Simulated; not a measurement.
**Molecular dynamics of Cl₂FGeH**

input.yaml

```yaml
crystal:
  periodic: [false, false, false]
  atoms:
    - { symbol: Ge, position_ang: [-0.013777, 0.181694, 0.156205] }
    - { symbol: H, position_ang: [1.238282, 0.977657, 1.030346] }
    - { symbol: Cl, position_ang: [1.987116, 0.077987, -0.933292] }
    - { symbol: Cl, position_ang: [-1.755853, 1.279195, -0.728723] }
    - { symbol: F, position_ang: [-0.517899, -1.498393, 1.053772] }
basis:
  gaussian: { orbitals: def2-SVP }
hamiltonian:
  xc: pbe
md:
  timestep: 0.25
  n_steps: 250
  ensemble: nvt_langevin
  temperature: 400.0
  initial_velocities: maxwell_boltzmann
  seed: 577892
  friction: 0.01
```

Launched with:

```bash
$ dft run input.yaml --threads 2 --pin off --max-ram 3072MiB --backend cpu --events-out ev --progress --plain --runs-dir out
```

It goes on from the last frame of an earlier run, with new velocities.

Output, in part (one step line in 5, the closing report, with atoms numbered from 0):

```
md step     0: t =     0.00 fs  T =   320.0 K  F+E_penalty+E_count = -84259.40977153 eV  E_kin = 0.206816 eV  (27 SCF iters)
md step     5: t =     1.25 fs  T =   412.8 K  F+E_penalty+E_count = -84259.46709636 eV  E_kin = 0.266796 eV  (28 SCF iters)
md step    10: t =     2.50 fs  T =   677.1 K  F+E_penalty+E_count = -84259.60484627 eV  E_kin = 0.437609 eV  (28 SCF iters)
md step    15: t =     3.75 fs  T =   970.8 K  F+E_penalty+E_count = -84259.78820750 eV  E_kin = 0.627440 eV  (27 SCF iters)
md step    20: t =     5.00 fs  T =  1158.7 K  F+E_penalty+E_count = -84259.96581591 eV  E_kin = 0.748892 eV  (28 SCF iters)
md step    25: t =     6.25 fs  T =  1305.3 K  F+E_penalty+E_count = -84260.10639991 eV  E_kin = 0.843602 eV  (26 SCF iters)
md step    30: t =     7.50 fs  T =  1428.7 K  F+E_penalty+E_count = -84260.22343474 eV  E_kin = 0.923392 eV  (26 SCF iters)
md step    35: t =     8.75 fs  T =  1726.9 K  F+E_penalty+E_count = -84260.37445276 eV  E_kin = 1.116111 eV  (26 SCF iters)
md step    40: t =    10.00 fs  T =  1850.2 K  F+E_penalty+E_count = -84260.52534286 eV  E_kin = 1.195755 eV  (26 SCF iters)
md step    45: t =    11.25 fs  T =  1954.5 K  F+E_penalty+E_count = -84260.60753309 eV  E_kin = 1.263212 eV  (26 SCF iters)
md step    50: t =    12.50 fs  T =  1951.8 K  F+E_penalty+E_count = -84260.60504219 eV  E_kin = 1.261434 eV  (26 SCF iters)
md step    55: t =    13.75 fs  T =  1894.0 K  F+E_penalty+E_count = -84260.55415922 eV  E_kin = 1.224111 eV  (27 SCF iters)
md step    60: t =    15.00 fs  T =  1739.6 K  F+E_penalty+E_count = -84260.49928615 eV  E_kin = 1.124333 eV  (26 SCF iters)
md step    65: t =    16.25 fs  T =  1592.2 K  F+E_penalty+E_count = -84260.46257165 eV  E_kin = 1.029011 eV  (27 SCF iters)
md step    70: t =    17.50 fs  T =  1666.2 K  F+E_penalty+E_count = -84260.46201353 eV  E_kin = 1.076860 eV  (26 SCF iters)
md step    75: t =    18.75 fs  T =  1693.2 K  F+E_penalty+E_count = -84260.47848900 eV  E_kin = 1.094287 eV  (27 SCF iters)
md step    80: t =    20.00 fs  T =  1701.0 K  F+E_penalty+E_count = -84260.48479330 eV  E_kin = 1.099373 eV  (27 SCF iters)
md step    85: t =    21.25 fs  T =  1734.8 K  F+E_penalty+E_count = -84260.44358763 eV  E_kin = 1.121222 eV  (26 SCF iters)
md step    90: t =    22.50 fs  T =  1609.2 K  F+E_penalty+E_count = -84260.33002959 eV  E_kin = 1.040001 eV  (26 SCF iters)
md step    95: t =    23.75 fs  T =  1402.7 K  F+E_penalty+E_count = -84260.18360945 eV  E_kin = 0.906585 eV  (27 SCF iters)
md step   100: t =    25.00 fs  T =  1405.2 K  F+E_penalty+E_count = -84260.10668679 eV  E_kin = 0.908207 eV  (26 SCF iters)
md step   105: t =    26.25 fs  T =  1372.9 K  F+E_penalty+E_count = -84260.16429931 eV  E_kin = 0.887302 eV  (26 SCF iters)
md step   110: t =    27.50 fs  T =  1525.3 K  F+E_penalty+E_count = -84260.28520229 eV  E_kin = 0.985831 eV  (26 SCF iters)
md step   115: t =    28.75 fs  T =  1623.4 K  F+E_penalty+E_count = -84260.38359117 eV  E_kin = 1.049222 eV  (26 SCF iters)
md step   120: t =    30.00 fs  T =  1757.8 K  F+E_penalty+E_count = -84260.45967165 eV  E_kin = 1.136086 eV  (25 SCF iters)
md step   125: t =    31.25 fs  T =  1831.1 K  F+E_penalty+E_count = -84260.53201282 eV  E_kin = 1.183418 eV  (26 SCF iters)
md step   130: t =    32.50 fs  T =  2008.5 K  F+E_penalty+E_count = -84260.62586290 eV  E_kin = 1.298085 eV  (25 SCF iters)
md step   135: t =    33.75 fs  T =  2020.8 K  F+E_penalty+E_count = -84260.73773054 eV  E_kin = 1.306016 eV  (26 SCF iters)
md step   140: t =    35.00 fs  T =  2173.2 K  F+E_penalty+E_count = -84260.87795005 eV  E_kin = 1.404556 eV  (26 SCF iters)
md step   145: t =    36.25 fs  T =  2392.1 K  F+E_penalty+E_count = -84261.04188385 eV  E_kin = 1.546037 eV  (26 SCF iters)
md step   150: t =    37.50 fs  T =  2566.5 K  F+E_penalty+E_count = -84261.18804109 eV  E_kin = 1.658713 eV  (26 SCF iters)
md step   155: t =    38.75 fs  T =  2626.1 K  F+E_penalty+E_count = -84261.26184748 eV  E_kin = 1.697255 eV  (26 SCF iters)
md step   160: t =    40.00 fs  T =  2621.1 K  F+E_penalty+E_count = -84261.22143904 eV  E_kin = 1.693998 eV  (25 SCF iters)
md step   165: t =    41.25 fs  T =  2294.5 K  F+E_penalty+E_count = -84261.09640026 eV  E_kin = 1.482929 eV  (26 SCF iters)
md step   170: t =    42.50 fs  T =  2199.1 K  F+E_penalty+E_count = -84260.99670244 eV  E_kin = 1.421251 eV  (26 SCF iters)
md step   175: t =    43.75 fs  T =  2038.2 K  F+E_penalty+E_count = -84260.95157186 eV  E_kin = 1.317283 eV  (25 SCF iters)
md step   180: t =    45.00 fs  T =  1873.7 K  F+E_penalty+E_count = -84260.88684454 eV  E_kin = 1.210975 eV  (26 SCF iters)
md step   185: t =    46.25 fs  T =  1656.9 K  F+E_penalty+E_count = -84260.76640216 eV  E_kin = 1.070844 eV  (26 SCF iters)
md step   190: t =    47.50 fs  T =  1322.9 K  F+E_penalty+E_count = -84260.61158447 eV  E_kin = 0.855000 eV  (27 SCF iters)
md step   195: t =    48.75 fs  T =   948.9 K  F+E_penalty+E_count = -84260.47802552 eV  E_kin = 0.613268 eV  (27 SCF iters)
md step   200: t =    50.00 fs  T =   839.7 K  F+E_penalty+E_count = -84260.40128172 eV  E_kin = 0.542705 eV  (27 SCF iters)
md step   205: t =    51.25 fs  T =   741.8 K  F+E_penalty+E_count = -84260.38511881 eV  E_kin = 0.479426 eV  (27 SCF iters)
md step   210: t =    52.50 fs  T =   812.7 K  F+E_penalty+E_count = -84260.41867478 eV  E_kin = 0.525260 eV  (27 SCF iters)
md step   215: t =    53.75 fs  T =   877.3 K  F+E_penalty+E_count = -84260.46123625 eV  E_kin = 0.567006 eV  (26 SCF iters)
md step   220: t =    55.00 fs  T =   824.2 K  F+E_penalty+E_count = -84260.46261765 eV  E_kin = 0.532708 eV  (26 SCF iters)
md step   225: t =    56.25 fs  T =   706.9 K  F+E_penalty+E_count = -84260.42494523 eV  E_kin = 0.456867 eV  (25 SCF iters)
md step   230: t =    57.50 fs  T =   696.7 K  F+E_penalty+E_count = -84260.43518710 eV  E_kin = 0.450246 eV  (26 SCF iters)
md step   235: t =    58.75 fs  T =   798.5 K  F+E_penalty+E_count = -84260.54352073 eV  E_kin = 0.516069 eV  (26 SCF iters)
md step   240: t =    60.00 fs  T =  1026.3 K  F+E_penalty+E_count = -84260.67418389 eV  E_kin = 0.663267 eV  (26 SCF iters)
md step   245: t =    61.25 fs  T =  1179.8 K  F+E_penalty+E_count = -84260.74794485 eV  E_kin = 0.762491 eV  (26 SCF iters)
md step   250: t =    62.50 fs  T =  1213.9 K  F+E_penalty+E_count = -84260.74977379 eV  E_kin = 0.784538 eV  (27 SCF iters)
Total energy: -84260.74980076 eV, -3096.5254411904 hartree
Atom 0 at     0.115471     0.315043     0.459249 Å, force     0.117798    -3.135921     2.259783 eV/Å
Atom 1 at     0.435334     1.029035     1.893069 Å, force    -0.329079    -0.496568    -1.214046 eV/Å
Atom 2 at     1.701742    -0.105469    -0.850351 Å, force     1.313009     0.046164    -0.335816 eV/Å
Atom 3 at    -1.265517     1.047505    -0.869932 Å, force    -1.673268     1.126961    -0.860947 eV/Å
Atom 4 at    -0.448685    -1.463816     0.721720 Å, force     0.571540     2.459364     0.151026 eV/Å
Dipole moment:     0.079794     0.504866     0.254662 e Å
```

The run went to its last step. The mean temperature of the second half is 287 % above the set value. A run of 0.062 ps of so small a system gives no equilibrium averages.

The same pairs are bonded in the first frame and the last. Pairs count as bonded within 1.25 times the sum of covalent radii (0.12 Å more for H–H).

Last frame:

```xyz
5
Properties=species:S:1:pos:R:3
Ge 0.116 0.315 0.459
H 0.435 1.029 1.893
Cl 1.702 -0.105 -0.850
Cl -1.266 1.048 -0.870
F -0.449 -1.464 0.722
```

The run took 4.6 min on 2 threads of Arm Neoverse V1, on a shared host, peak memory 0.18 GiB.
